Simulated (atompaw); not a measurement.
Building the PAW (atompaw) potential for cobalt (PBEsol, scalar-relativistic).

Input for atompaw 4.2.0.5:

```
Co 27
GGA-PBESOL scalarrelativistic loggrid 1500 logderivrange -3 5 201
4 4 3 0 0 0
4 0 1.75
4 1 0
3 2 7
0 0 0
c
c
c
v
c
c
v
v
2
3.00 2.50 2.85 2.75
y
0.9
n
y
0.45
n
y
-0.35
n
custom polynom2 7 10 vanderbiltortho besselshape
3 0 troulliermartins
2.10
3.00
3.00
3.00
1.40
1.40
PWSCFOUT
UPFDX 0.0125d0 UPFXMIN -7.d0 UPFZMESH 27.d0
END
```

Command:

```bash
atompaw < Co.input > Co.log
```

Resulting log (summary file):

```
Completed calculations for Co (AE)

 Exchange-correlation type: GGA, Perdew-Burke-Ernzerhof modified (PBEsol)

 Radial integration grid is logarithmic
 r0 =   3.0804019E-04 h =   8.3170852E-03   n =      1500 rmax =   8.0000000E+01

 Scalar relativistic calculation

 AEatom converged in  30 iterations
   nz     =  27.00
   delta  =       8.895919604880E-17

 All Electron Orbital energies:
  n  l      occupancy      energy
  1  0      2.0000000E+00 -5.5767956E+02
  2  0      2.0000000E+00 -6.6156003E+01
  3  0      2.0000000E+00 -7.6580522E+00
  4  0      1.7500000E+00 -5.3029780E-01
  2  1      6.0000000E+00 -5.6702790E+01
  3  1      6.0000000E+00 -4.9662642E+00
  4  1      0.0000000E+00 -1.9585555E-01
  3  2      7.0000000E+00 -7.5520857E-01

 Total energy
   Total                    :    -2783.68742474629516

 ---
 Completed calculations for Co (SC)

 Exchange-correlation type: GGA, Perdew-Burke-Ernzerhof modified (PBEsol)

 Radial integration grid is logarithmic
 r0 =   3.0804019E-04 h =   8.3170852E-03   n =      1500 rmax =   8.0000000E+01

 Scalar relativistic calculation

 SCatom converged in   1 iterations
   nz     =  27.00
   delta  =       6.432116660280E-17

 Valence Electron Orbital energies:
  n  l      occupancy      energy
   4  0      1.7500000E+00 -5.3029780E-01
   4  1      0.0000000E+00 -1.9585555E-01
   3  2      7.0000000E+00 -7.5520857E-01

 Total energy
   Total                    :    -2783.68742474650571
   Valence                  :     -158.83292963236096

 PAW parameters:
       lmax =            2
         rc =    3.0192150511657183
        irc =         1106
   rc_shape =    2.5143152998715825
    rc_vloc =    2.8722311983980844
    rc_core =    2.7552251643600894
   Vloc: Norm-conserving Troullier-Martins with l= 3;e=   0.0000E+00
   Projector type: improved polynomial pseudization + Vanderbilt ortho.
   Bessel compensation charge shape zeroed at   2.5143E+00

 Number of basis functions     6
 No.   n  nodes  l      Energy         Cp coeff         Occ
  1    4    3    0   -0.5302978E+00  0.5991385E+01  0.1750000E+01
  2  999    4    0    0.9000000E+00  0.5715343E+00  0.0000000E+00
  3    4    2    1   -0.1958555E+00  0.8876425E+02  0.0000000E+00
  4  999    3    1    0.4500000E+00  0.7219759E+01  0.0000000E+00
  5    3    0    2   -0.7552086E+00  0.1247563E+03  0.7000000E+01
  6  999    1    2   -0.3500000E+00  0.1395589E+03  0.0000000E+00

 Eigenvalues of overlap operator (in the basis of projectors):
    1        3.77829604E-01
    2        7.16768767E-01
    3        5.30364119E+00
    4        1.32291468E+01
    5        4.35510145E+02
    6        1.42923386E+03

 Orbital leakage outside PAW augmentation regions
   orb  is_core?  %out_of_sphere
   1 0    T          -0.00
   2 0    T           0.00
   3 0    T           0.00
   4 0    F          36.17
   2 1    T           0.00
   3 1    T           0.01
   4 1    F          67.18
   3 2    F           1.46

 Summary of PAW energies
   Total valence energy     :   -158.83293078524025
   Smooth energy            :     16.63586549824405
   One center               :   -175.46879628348429
   Smooth kinetic           :     17.61577841121793
   Vloc energy              :     -0.62339803669076
   Smooth exch-corr         :     -3.32860466077207
   One-center xc            :   -112.66395619536861
```

The run took about 2.9 s on one core of a shared server CPU.
